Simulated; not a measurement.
All-electron atom: Md2+ in [Rn] 5f12 6d1 (not the ground configuration). Calculated with a radial shooting solver on a logarithmic mesh with Libxc functionals: Dirac Kohn-Sham, LDA (Slater exchange, Perdew-Wang correlation), spin-unpolarised, spherical densities, finite nucleus; open shells fill j = l - 1/2 first; Fermi nuclear charge, rms radius 5.89 fm (estimated from 0.836 A^(1/3) + 0.57 fm).

X-ray form factor f0, the Fourier transform of the density (f0(0) = 99):

sin(theta)/lambda (1/angstrom),f0 (electrons)
0.05,98.002
0.1,95.229
0.15,91.208
0.2,86.519
0.25,81.628
0.3,76.849
0.4,68.242
0.5,61.123
0.6,55.283
0.8,46.305
1,39.702
1.25,33.437
1.5,28.417
2,20.772

Time and hardware: the calculation behind this took 0.2 s of wall time on one thread (processor not recorded).
